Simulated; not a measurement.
Reaction (isomerisation): `C#C[SiH2]CC` → `CCC1=C[SiH2]1`

Program: an electronic-structure code. Geometries: PBE0-D4/def2-TZVP. ΔE: electronic, gas phase. CBS: MP2 limit from def2 TZ/QZ plus the TZ coupled-cluster correction, frozen cores. Functionals use def2-TZVPP. One conformer a species, not always the lowest.

```
             level  ΔE (kJ/mol)  difference from CCSD(T)/CBS
            PBE-D4         23.4                        -27.0
         r2SCAN-D4         31.2                        -19.2
           PBE0-D4         21.7                        -28.7
           ωB97X-V         34.6                        -15.8
            r2SCAN         31.2                        -19.2
              PBE0         22.1                        -28.3
     HF/def2-TZVPP         65.5                         15.1
   CCSD/def2-TZVPP         52.7                          2.3
SCS-MP2/def2-QZVPP         58.1                          7.7
      HF/CBS(def2)         65.1                         14.7
       CCSD(T)/CBS         50.4                            0
```

Largest T1 diagnostic among the species: 0.011.

In def2-TZVPP, CCSD(T) changes the Hartree–Fock value by −14.7 kJ/mol (the triples alone add −1.9 kJ/mol) and MP2 changes it by −14.0 kJ/mol.

CCSD(T)/CBS has its own doubt, a few kJ/mol and more with outer-core shells, so smaller differences from it don't rank the levels.

Wall-clock times of runs on species here (13 atoms): PBE-D4/def2-TZVPP single point (2 runs), 2.7 to 2.9 s each; r2SCAN-D4/def2-TZVPP single point (2 runs), 5.5 to 6 s each; PBE0-D4/def2-TZVP relaxation (2 runs), 23 to 24 s each; CCSD(T)/def2-TZVPP single point (2 runs), 3.2 to 3.3 min each. They ran on 4 threads of Arm Neoverse V1 or Arm Neoverse V2. The hosts were shared with other jobs. The program was a development build.
